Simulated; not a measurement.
Computed with an electronic-structure code on PBE0-D4/def2-TZVP structures; ΔE is electronic, products minus reactants. CBS: MP2 limit from def2 TZ/QZ plus the TZ coupled-cluster correction, frozen cores. DFT in def2-TZVPP. One conformer a species, not always the lowest.

Reaction (redistribution): `NCB(O)Cl` + `C[SiH2]SP` → `C[SiH2]B(O)Cl` + `NCSP`

```csv
level,ΔE (kJ/mol)
ωB97X-V,106.8
r2SCAN,103.7
HF/def2-TZVPP,120.0
MP2/def2-QZVPP,115.8
```

(1) What does CCSD(T)/CBS give? (Best estimate.)

Largest T1 diagnostic among the species: 0.013.

Results:

(1) The calculation gave: +110.0 kJ/mol. The listed levels differ from it by -3.2, -6.3, 10.0, 5.8 kJ/mol.

In def2-TZVPP, CCSD(T) changes the Hartree–Fock value by −11.7 kJ/mol (the triples alone add −3.3 kJ/mol) and MP2 changes it by −5.4 kJ/mol. From PBE to PBE0 (25 % exact exchange), in def2-TZVPP and without D4, ΔE moves by +10.6 kJ/mol.

CCSD(T)/CBS has its own doubt, a few kJ/mol and more with outer-core shells, so smaller differences from it don't rank the levels.

Wall times of runs on species here: PBE0-D4/def2-TZVP vibrational analysis (3 runs), 1.8 to 3.3 min each. They ran on 2 to 4 threads of Arm Neoverse V1 or Arm Neoverse V2 (where recorded). Some shared hosts; development build.
